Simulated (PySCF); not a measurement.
**Y(III) with different ligands**

Computed with PySCF 2.14.0, PBE0, def2-SVP on the ligands, density fitting, scalar-relativistic core potentials, no spin-orbit coupling, vacuum. The metal has def2-SVP with ECP28. Each complex is relaxed within the symmetry of a template of the same shape. Distances are means of the shortest metal–ligand contacts, charges and spins Mulliken's; removal energies are rigid, with the ligand's formal charge and no counterpoise, so too large; for an anion taken off a cation in vacuum most of it is the attraction of opposite charges, and multiply charged cations can part far more cheaply with an electron moved from ligand to metal. Ligands: NC cyanide bound by N.

```tsv
complex	point group	M–first ligand (Å)	charge on M (e)	HOMO–LUMO gap (eV)	removal of one first-named ligand (eV)	strongest infrared band, degenerate modes summed (cm⁻¹)	unstable modes (below −25 cm⁻¹)
[YH2]+	C2v	1.883	1.27	5.00	15.88	1672	0
[Y(CN)2]+	C2v	2.224	1.56	5.53	13.88	2269	0
[Y(OH)2]+	C2v	1.940	1.32	6.70	17.89	3933	0
[YCl2]+	C2v	2.346	1.20	5.82	15.02	442	0
[YBr2]+	C2v	2.491	1.18	5.12	13.93	326	0
[Y(NH2)2]+	nearly C2v	2.051	1.15	5.01	17.23	623	0
```

What does the calculation give for [Y(NC)2]+?

point group: C2v, M–first ligand (Å): 2.080, charge on M (e): 1.50, HOMO–LUMO gap (eV): 4.48, removal of one first-named ligand (eV): 14.06, strongest infrared band, degenerate modes summed (cm⁻¹): 2055, unstable modes (below −25 cm⁻¹): 0.
```xyz
5

Y     0.0000    0.0000   -0.6817
N     1.7346    0.0000    0.4663
C     2.7123    0.0000    1.1582
N    -1.7346    0.0000    0.4663
C    -2.7123    0.0000    1.1582
```

Moved off a saddle point of the template and relaxed again: [Y(NH2)2]+. One start shape was tried for each, so a minimum needn't be the lowest isomer.

Run times: 28 timed runs behind this (inputs of 3 to 7 atoms) needed 0.1 to 49 s of wall time each (median 6.8 s), on 2 threads of various Arm Neoverse and Intel Xeon processors. The hosts were shared with other jobs, which can slow a run.
